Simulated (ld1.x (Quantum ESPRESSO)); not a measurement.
**Building the TM potential for W (PBE, scalar-relativistic).**

* Element: W
* Generator: ld1.x (Quantum ESPRESSO) 7.5
* Type: norm-conserving Troullier–Martins (Kleinman–Bylander form)
* Functional: PBE
* Relativity: scalar-relativistic
* Frozen core: [Kr] 4d10
* Valence charge: 28
* Reference configuration: 4f14 5s2 5p6 5d4 6s1 6p0 (charge +1)
* Partial waves: 5p (bound): rc 1.70 bohr; 5d (bound): rc 2.60 bohr; 4f (bound): rc 0.55 bohr; 5s (bound): rc 1.60 bohr
* Local potential: the s channel
* Core correction: Bessel-smoothed model core, default radius (core density twice the valence density)

Occupied shells without a wave of their own: 6s. They enter only through the test configuration that unscreens the potential, and ld1.x also counts them in the model core charge.

All-electron outer shells of the reference configuration (PBE, scalar-relativistic, ld1.x):

```
shell  level (eV)  outermost node (bohr)  outermost maximum (bohr)
   4p     -431.17                   0.24                      0.44
   4d     -245.91                   0.22                      0.45
   5s      -86.56                   0.53                      0.96
   5p      -50.72                   0.57                      1.09
   4f      -40.69                      –                      0.43
   6s      -12.18                   1.28                      2.58
   5d      -11.73                   0.63                      1.49
   6p       -6.81                   1.52                      3.35
```

(1) Does the generator finish with these settings?

## Answers

(1) No. ld1.x (Quantum ESPRESSO) 7.5 stopped with "run_pseudo: Errors in PS-KS equation": the pseudo-atom solver did not find the valence states with the expected number of nodes, which is the usual sign of a ghost state. Before that it printed "Warning: n=4, l=3 expected 0 nodes, found 1".

Time and hardware: the run behind this lasted 0.47 s of wall time on one thread (processor not recorded).
